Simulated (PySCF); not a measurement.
Calculation: B3LYP-D3(BJ)/def2-TZVP // BP86-D3(BJ)/def2-SVP in PySCF. All species are isolated molecules in the gas phase. One relaxed conformer stands for a flexible species; it need not be the lowest. B3LYP has the VWN-RPA correlation part, as in Gaussian. 

Reference species: [Ti(OCH3)4] (neutral, multiplicity 1).

The coordination number is 4. The HOMO is -7.44 eV, the HOMO–LUMO gap is 6.37 eV and the charge on the central atom (Mulliken) comes out as 1.56 e.

Changed species: [W(=O)(OCH3)4] (M = W, oxo; the reference has M = Ti).

### Question
Give the shifts of the coordination number, HOMO, HOMO–LUMO gap and charge on the central atom (Mulliken).

### Answer
the coordination number increases by 1, to 5; the HOMO falls by 0.55 eV, to -7.99 eV; the HOMO–LUMO gap decreases by 1.04 eV, to 5.33 eV; the charge on the central atom (Mulliken) is nearly the same.
